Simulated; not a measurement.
The numbers below are computed, except where a source is named.
Species: Ds I. Configuration: [Hg] 5f14 6p4 6d9 7s1 6f2 (a chosen configuration; the ground configuration is not known). Code: a radial shooting solver on a logarithmic mesh with Libxc functionals. Model: Dirac Kohn-Sham, BLYP, spin-unpolarised, spherical densities, finite nucleus; open shells are shared between the two j in proportion to 2j + 1; Fermi nuclear charge, rms radius 6.05 fm (estimated from 0.836 A^(1/3) + 0.57 fm).

Normalised radial functions P(r) = r R(r) (large component), r in bohr:

r            7p3/2    6f5/2    6f7/2
0.0004582   0.0002   0.0000   0.0000
0.0005464   0.0003   0.0000   0.0000
0.0006567   0.0004   0.0000   0.0000
0.0007831   0.0006   0.0000   0.0000
0.0009338   0.0008   0.0000   0.0000
0.001122    0.0012   0.0000   0.0000
0.001338    0.0016   0.0000   0.0000
0.001596    0.0022   0.0000   0.0000
0.001918    0.0030   0.0000   0.0000
0.002288    0.0040   0.0000   0.0000
0.002728    0.0054   0.0000   0.0000
0.003279    0.0073   0.0000   0.0000
0.00391     0.0098   0.0000   0.0000
0.004662    0.0129   0.0000   0.0000
0.005604    0.0171   0.0000   0.0000
0.006683    0.0221   0.0000   0.0000
0.007969    0.0283   0.0000   0.0000
0.009579    0.0360   0.0000   0.0000
0.01142     0.0443   0.0000   0.0000
0.01362     0.0533   0.0000   0.0000
0.01637     0.0624   0.0001   0.0001
0.01952     0.0697   0.0001   0.0001
0.02328     0.0735   0.0002   0.0002
0.02798     0.0714   0.0004   0.0003
0.03337     0.0610   0.0007   0.0006
0.03979     0.0404   0.0012   0.0010
0.04782     0.0079   0.0020   0.0018
0.05703    -0.0305   0.0031   0.0028
0.068      -0.0685   0.0047   0.0044
0.08174    -0.0953   0.0070   0.0066
0.09747    -0.0952   0.0097   0.0092
0.1162     -0.0616   0.0125   0.0120
0.1397      0.0057   0.0151   0.0147
0.1666      0.0800   0.0162   0.0160
0.1986      0.1301   0.0150   0.0152
0.2388      0.1216   0.0105   0.0111
0.2847      0.0450   0.0030   0.0040
0.3395     -0.0711  -0.0066  -0.0055
0.4081     -0.1712  -0.0168  -0.0157
0.4866     -0.1844  -0.0238  -0.0231
0.5803     -0.0935  -0.0258  -0.0258
0.6975      0.0757  -0.0215  -0.0224
0.8318      0.2310  -0.0118  -0.0134
0.9918      0.3037   0.0021  -0.0002
1.192       0.2486   0.0192   0.0164
1.422       0.0807   0.0368   0.0338
1.695      -0.1502   0.0553   0.0522
2.038      -0.3890   0.0760   0.0729
2.43       -0.5558   0.0980   0.0950
2.897      -0.6274   0.1231   0.1204
3.483      -0.5956   0.1533   0.1508
4.153      -0.4850   0.1849   0.1828
4.952      -0.3362   0.2176   0.2158
5.952      -0.1953   0.2586   0.2574
7.098      -0.1015   0.3020   0.3013
8.464      -0.0433   0.3236   0.3234
10.17      -0.0138   0.3134   0.3138
12.13      -0.0035   0.2728   0.2736
14.47      -0.0006   0.2119   0.2129
17.39      -0.0001   0.1428   0.1437
20.73      0.0000   0.0856   0.0864
24.72      0.0000   0.0445   0.0450
29.72      0.0000   0.0189   0.0191
35.44      0.0000   0.0069   0.0070

7p3/2 (empty): eigenvalue -8.234 eV, 5 radial nodes at r = 0.0497, 0.138, 0.306, 0.646, 1.52 bohr, <r> = 3.43 bohr, 90 % of the charge inside 4.97 bohr. 6f5/2: eigenvalue -0.427 eV, 2 radial nodes at r = 0.302, 0.968 bohr, <r> = 10.4 bohr, 90 % of the charge inside 16.0 bohr. 6f7/2: eigenvalue -0.425 eV, 2 radial nodes at r = 0.308, 0.994 bohr, <r> = 10.4 bohr, 90 % of the charge inside 16.0 bohr.

Time and hardware: the run behind this took 0.37 s of wall time on one thread (processor not recorded).
